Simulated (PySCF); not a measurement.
C6H16OSi2.
Atom-mapped SMILES: `[CH3:1][CH2:2][Si:3]([CH3:4])([CH3:5])[O:6][SiH:7]1[CH2:8][CH2:9]1` (hydrogens: H10, H11, H12 on C1; H13, H14 on C2; H15, H16, H17 on C4; H18, H19, H20 on C5; H21 on Si7; H22, H23 on C8; H24, H25 on C9)

The same species was optimised twice, with GFN2-xTB and with PBE0-D3(BJ)/def2-SVP (PySCF), and the same property calculations (PySCF, gas phase) were run on both structures.

```
       coordinate  GFN2-xTB  PBE0-D3(BJ)/def2-SVP  change
       Si3–O6 (Å)     1.644                 1.679  +0.035
       Si7–C9 (Å)     1.877                 1.843  -0.034
       Si7–C8 (Å)     1.877                 1.845  -0.032
       Si3–C5 (Å)     1.904                 1.873  -0.031
       C2–Si3 (Å)     1.905                 1.876  -0.029
       Si3–C4 (Å)     1.904                 1.876  -0.028
       O6–Si7 (Å)     1.620                 1.646  +0.026
        C8–C9 (Å)     1.555                 1.565  +0.010
        C1–C2 (Å)     1.524                 1.527  +0.003
   Si3–O6–Si7 (°)     147.7                 141.9    -5.8
    C2–Si3–O6 (°)     104.2                 106.1    +1.9
    C1–C2–Si3 (°)     113.2                 114.9    +1.7
    C8–Si7–C9 (°)      48.9                  50.2    +1.3
    O6–Si7–C9 (°)     121.1                 122.2    +1.1
    C2–Si3–C4 (°)     112.2                 111.3    -0.9
    Si7–C8–C9 (°)      65.5                  64.8    -0.7
    Si7–C9–C8 (°)      65.5                  64.9    -0.6
 C1–C2–Si3–C4 (°)       -64                   -64       0
C2–Si3–O6–Si7 (°)       168                   166      -2
Si3–O6–Si7–C8 (°)        21                    14      -7
```

Rotational constants: A = 2207, B = 594.3, C = 584.4 MHz (GFN2-xTB) against A = 2264, B = 596.3, C = 589.6 MHz (PBE0-D3(BJ)/def2-SVP). Point groups within 0.08 Å: C1 and C1.

On the GFN2-xTB structure: HOMO (eV) -6.50 [PBE0/pcSseg-1]; LUMO (eV) 0.97 [PBE0/pcSseg-1]; dipole (D) 0.77 [PBE0/pcSseg-1]; GIAO shielding of C1 (ppm) 178.2 [PBE0/pcSseg-1]; GIAO shielding of C2 (ppm) 172.2 [PBE0/pcSseg-1]; GIAO shielding of Si3 (ppm) 334.3 [PBE0/pcSseg-1]; GIAO shielding of C4/C5 (mean) (ppm) 187.3 [PBE0/pcSseg-1]; GIAO shielding of O6 (ppm) 307.9 [PBE0/pcSseg-1]; GIAO shielding of Si7 (ppm) 432.1 [PBE0/pcSseg-1]; GIAO shielding of C8/C9 (mean) (ppm) 188.1 [PBE0/pcSseg-1].

**Question.** What do these properties become on the PBE0-D3(BJ)/def2-SVP structure?

**Answer.** 
```tsv
property	level	on GFN2-xTB	on PBE0-D3(BJ)/def2-SVP	change
HOMO (eV)	PBE0/pcSseg-1	-6.50	-6.58	-0.08
LUMO (eV)	PBE0/pcSseg-1	0.97	0.92	-0.05
dipole (D)	PBE0/pcSseg-1	0.77	1.04	+0.27
energy, GFN2-xTB geometry as zero (kcal/mol)	PBE0/pcSseg-1	0.0	-3.5	-3.5
GIAO shielding of C1 (ppm)	PBE0/pcSseg-1	178.2	176.1	-2.1
GIAO shielding of C2 (ppm)	PBE0/pcSseg-1	172.2	172.7	+0.5
GIAO shielding of Si3 (ppm)	PBE0/pcSseg-1	334.3	328.9	-5.4
GIAO shielding of C4/C5 (mean) (ppm)	PBE0/pcSseg-1	187.3	185.2	-2.1
GIAO shielding of O6 (ppm)	PBE0/pcSseg-1	307.9	308.5	+0.6
GIAO shielding of Si7 (ppm)	PBE0/pcSseg-1	432.1	421.1	-11.0
GIAO shielding of C8/C9 (mean) (ppm)	PBE0/pcSseg-1	188.1	187.2	-0.9
```

The heavy atoms differ by 0.110 Å rms after alignment. Among bonds between heavy atoms Si3–O6 and Si7–C9 change most and about equally (-0.034 to +0.035 Å). Changes are differences of the printed values. Neither structure is proved a minimum here.

Conformer computed: `[CH3:1][CH2:2][Si:3]([CH3:4])([CH3:5])[O:6][SiH:7]1[CH2:8][CH2:9]1`: C1–C2–Si3–C4 -64°, C2–Si3–O6–Si7 166°, Si3–O6–Si7–C8 14°.

Wall time of the runs with 25 atoms in the input: PBE0/pcSseg-1 NMR shielding (2 runs), 39 to 61 s each; PBE0-D3(BJ)/def2-SVP geometry optimisation, 3.5 min. They ran on one thread (processor not recorded). The times give a sense of scale, and aren't a controlled comparison.
